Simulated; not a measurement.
Abridged output of a molecular run:

```
Functional definition: HF
1601 factors; integrals over basis functions are off by at most 1.2e-3 eV
mean field evaluation 1: about -58651.4290 eV, gradient 4.3e1 eV
mean field evaluation 2: about -58651.4356 eV, gradient 4.3e1 eV
mean field evaluation 4: about -58656.2882 eV, gradient 5.9e0 eV
mean field evaluation 8: about -58656.3778 eV, gradient 1.6e-4 eV
mean field -58656.37775521 eV, -2155.5821237833 hartree, gradient 2.8e-6 eV, S^2 0.000000; 0 other end points of the search recorded, 0 dependent functions left out
14 core orbitals not correlated: weight in the atoms' cores, before any rotation towards them, 1.000 or more for the frozen orbitals, at most 0.000 for the correlated occupied ones
reference -58656.37775521 eV, -2155.5821237833 hartree; 23, 23 occupied and 120, 120 virtual orbitals, 1601 factors
second order -26.81249823 eV of doubles, -0.00000000 eV of singles
cycle   1  -27.34539002 eV  change   -5.3e-1 eV  update   1.3e-1
cycle   2  -28.15345217 eV  change   -8.1e-1 eV  update   4.0e-2
cycle   3  -28.35458021 eV  change   -2.0e-1 eV  update   2.4e-2
cycle   4  -28.34726220 eV  change    7.3e-3 eV  update   7.1e-3
cycle   5  -28.34693501 eV  change    3.3e-4 eV  update   4.3e-3
cycle   6  -28.34768555 eV  change   -7.5e-4 eV  update   1.5e-3
cycle   7  -28.34699309 eV  change    6.9e-4 eV  update   5.8e-4
cycle   8  -28.34694928 eV  change    4.4e-5 eV  update   1.4e-4
cycle   9  -28.34698429 eV  change   -3.5e-5 eV  update   5.1e-5
perturbative correction -0.86645697 eV, -0.0318417063 hartree
Total energy: -58685.59119648 eV, -2156.6556979480 hartree
```

Its atoms:

Z-matrix (Å, degrees):
```
C
C 1 1.524
H 1 1.093 2 111.3
H 1 1.092 2 110.0 3 120.1
H 1 1.094 2 110.7 3 -119.8
C 2 1.522 1 110.2 3 -60.0
C 2 1.524 1 110.4 3 61.9
O 2 1.419 1 110.0 3 -176.6
H 6 1.092 2 110.0 1 -178.5
H 6 1.092 2 110.0 1 -59.4
H 6 1.093 2 111.2 1 61.0
H 7 1.092 2 110.0 1 178.0
H 7 1.094 2 110.7 1 57.9
H 7 1.093 2 111.3 1 -61.9
Ga 8 1.783 2 127.3 1 -61.0
H 15 1.565 8 120.0 2 -0.1
H 15 1.557 8 112.1 2 180.0
```

Q: Which basis set was used?
A. cc-pV(T+d)Z
B. def2-SVP
C. def2-SVPD
D. def2-TZVPPD

A: B. It gives 157 functions.

Q: Write the keys of the input that set method, charge and spin (a neutral closed shell needs none for the last two).

A: 
```yaml
correlation: {method: ccsd_t}
```

Wall time of a run on this molecule (17 atoms): CCSD(T)/def2-SVP single point, 45 s. It ran on 4 threads of Arm Neoverse V2. The host was shared with other jobs. The program was a development build.
